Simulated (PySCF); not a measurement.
Two-dimensional NMR puzzle

Compound of formula C₄H₉FSi. Correlations simulated from computed shifts and the bond graph:

HSQC (one-bond C–H):
| δH | δC |
| --- | --- |
| 4.50 | 78.8 |
| 1.36 | 16.9 |
| 0.60 | 17.8 |
| 0.56 | 17.8 |

COSY cross peaks (H two or three bonds apart, from the bond graph; peaks can be absent where the dihedral angle is near 90°):
| δH | δH |
| --- | --- |
| 4.50 | 0.60 |
| 4.50 | 0.56 |
| 0.60 | 0.56 |

HMBC (two and three bonds, from the bond graph):
| δH | δC |
| --- | --- |
| 4.50 | 17.8, 16.9, 6.2 |
| 3.78 | 78.8, 17.8, 16.9, 6.2 |
| 1.36 | 78.8, 17.8, 6.2 |
| 0.60 | 78.8, 16.9, 6.2 |
| 0.56 | 78.8, 16.9, 6.2 |

Carbons without hydrogens: δ 6.2.

PySCF 2.14 calculation with shielding tensors at PBE0/pcSseg-1 (GIAO) and structure optimised with GFN2-xTB; equivalent nuclei averaged, relativity neglected, no solvent, a single conformation.

Referencing at the same level of theory: ¹H (31.72 ppm), ¹³C (186.93 ppm) against TMS.

Exchangeable hydrogens are left out of these lists.

**Question.** Which molecule is this?

**Answer.** `InChI=1S/C4H9FSi/c1-4(6)2-3(4)5/h3H,2H2,1,6H3/t3-,4-/m1/s1`.

Mapped SMILES: `[CH3:1][C@@:2]1([SiH3:3])[CH2:4][C@H:5]1[F:6]` (H(Xn): hydrogen on atom n). Ha(C4) is cis to F6 on the ring; Hb(C4) is trans to F6 on the ring.

- δC 78.8 is C5, a three-membered-ring carbon (δH 4.50).
- δC 17.8 is C4, a three-membered-ring carbon (δH 0.56, 0.60).
- δC 16.9 is C1, a methyl carbon (δH 1.36).
- δC 6.2 is C2, a three-membered-ring carbon.
- HMBC from δH 4.50 reaches the proton-free carbon C2.
- HMBC from δH 3.78 reaches the proton-free carbon C2.
- HMBC from δH 1.36 reaches the proton-free carbon C2.
- HMBC from δH 0.60 reaches the proton-free carbon C2.
- COSY links 4.50–0.60, 4.50–0.56, 0.60–0.56.

The data come from this structure; uniqueness wasn't tested.

Shifts are as computed. Against solution values, carbons near 30 ppm lie about +3 ppm off and those near 130 ppm about +5 ppm. Of 1313 compounds with measured shifts, 239 miss one by over three times the rms of a fit or turn the order of signals round; such compounds aren't used in these exercises.

Timing: the PBE0/pcSseg-1 NMR shielding run behind this (15 atoms in its input) took 30 s on one thread of Arm Neoverse N1, with a peak memory of 0.72 GiB. The host was shared with other jobs.
